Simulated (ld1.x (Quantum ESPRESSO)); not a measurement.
Values are calculated unless marked as measured or tabulated.
Pseudopotentials across the periodic table

Generated with ld1.x 7.5 (TM, RRKJ, ultrasoft, PAW), atompaw 4.2 or ONCVPSP 4.0.1. The cutoff is in Ry: for ld1.x and atompaw files where the sum of valence levels is converged to 10 mRy in a Bessel basis, for ONCV files where the hardest occupied wave has 1 mHa per electron of residual kinetic energy. The error is the largest all-electron minus pseudo excitation energy over each file’s own test configurations (ionisations up to +4, promotions, holes and added fractions of an electron), all of which were solved. The labels leave out finer settings (local radius, basis sizes, second energies), which also bear on the numbers. Spin-polarised tests are not counted. The rows are a selection from randomly drawn settings: files with unsolved tests, undetermined cutoffs or missed reference levels are left out.

A true bound ghost makes a file unfit for plane-wave use even where its test errors are small: the radial tests pick states by their node count and pass the ghost by.

| element | potential | cutoff (Ry) | largest error (meV) | bound ghosts |
| --- | --- | --- | --- | --- |
| Be | PAW, LDA (PZ), non-relativistic, rc 0.70/3.10 (sp), local smoothed, core correction no, reference 1s2 2s2 2p0 | 120 | -88 | none |
| Zn | ultrasoft, PBE, scalar-relativistic, rc 1.05/1.55/1.70/1.25 (spdf), local smoothed, core correction no, reference 3s2 3p6 3d10 4s1 4p1 | 60 | -52 | none |
| Pd | TM, PBEsol, scalar-relativistic, rc 1.70/1.20/1.50 (spd), local smoothed, core correction no, reference 4s2 4p6 4d8 5s0 5p0 | 110 | +2656 | none |
| In | PAW, revPBE, scalar-relativistic, rc 2.35/2.45 (sp), local smoothed, core correction yes, reference 5s1 5p2 | 6 | -120 | none |
| Pt | ultrasoft, LDA (PZ), scalar-relativistic, rc 2.40/2.70/2.00 (spd), local smoothed, core correction no, reference 5d9 6s1 6p0 | 30 | -185 | s, p |
| Po | TM semilocal, PBE, scalar-relativistic, rc 1.75/2.00/1.80 (spd), local p, core correction yes, reference 5d10 6s2 6p3.75 | 60 | -17 | none |

Question: Fill in the row for Cr: TM, Wu–Cohen, scalar-relativistic, rc 1.90/3.50/1.90/3.80 (spdf), local smoothed, core correction no, reference 3d4 4s2 4p0.

Answer: cutoff 70 Ry, largest error -305 meV, bound ghosts: none.

Question: Fill in the row for Cs: PAW, PBEsol, scalar-relativistic, rc 3.00/2.95/4.45 (spd), local smoothed, core correction yes, reference 5s2 5p6 5d0 6s0.75 6p0.25.

Answer: cutoff 8 Ry, largest error -13 meV, bound ghosts: none.

Time and hardware: 8 timed runs behind this needed 0.79 to 2.4 s of wall time each (median 1.6 s), on one thread (processor not recorded).
